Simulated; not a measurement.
Mn III, 23 electrons, occupied as [Ar] 3d5 (the NIST ground configuration).

Calculated with a radial shooting solver on a logarithmic mesh with Libxc functionals: scalar-relativistic Kohn-Sham, r2SCAN, spin-unpolarised, spherical densities, finite nucleus; meta-GGA in the generalised Kohn-Sham scheme; Fermi nuclear charge, rms radius 3.7057 fm.

Energy parts (eV):
total: -31499.777
kinetic: 31848.917
electron-nucleus: -74786.937
Hartree: 12845.996
exchange-correlation: -1407.753

Orbitals (lengths in bohr, moments of r in powers of bohr; r(max) is where P^2 peaks):
| orbital | occ. | eigenvalue (eV) | r(max) |
|---|---|---|---|
| 1s | 2 | -6470.953 | 0.03988 |
| 2s | 2 | -770.2930 | 0.2322 |
| 2p | 6 | -653.7944 | 0.1884 |
| 3s | 2 | -106.6304 | 0.7361 |
| 3p | 6 | -74.0789 | 0.7534 |
| 3d | 5 | -24.1283 | 0.7652 |
| 4s | 0 | -18.5898 | 2.281 |
| 4p | 0 | -13.0429 | 2.711 |

The highest occupied level is 3d at -24.128 eV. Summed over all electrons, <r^2> = 16.52 bohr^2, which gives a Langevin (diamagnetic) susceptibility term of -13.1 x 10^-6 cm^3/mol. The electron density at the nucleus is 1.324e+04 e/bohr^3 (large components only). The density falls to 0.001 e/bohr^3 at r = 3.08 bohr. For comparison, the ionisation energy in NIST's Atomic Spectra Database is 33.67 eV (measured). In exact Kohn-Sham theory the highest level is minus the ionisation energy, but local and semilocal functionals leave it too shallow, through self-interaction and a potential that decays too fast; potentials with the right tail come closer.

Beside tabulated values, note that spin-unpolarised runs miss the spin-polarisation part of the exchange energy of open shells.

The calculation behind this took 0.08 s (wall time) on one thread (processor not recorded).
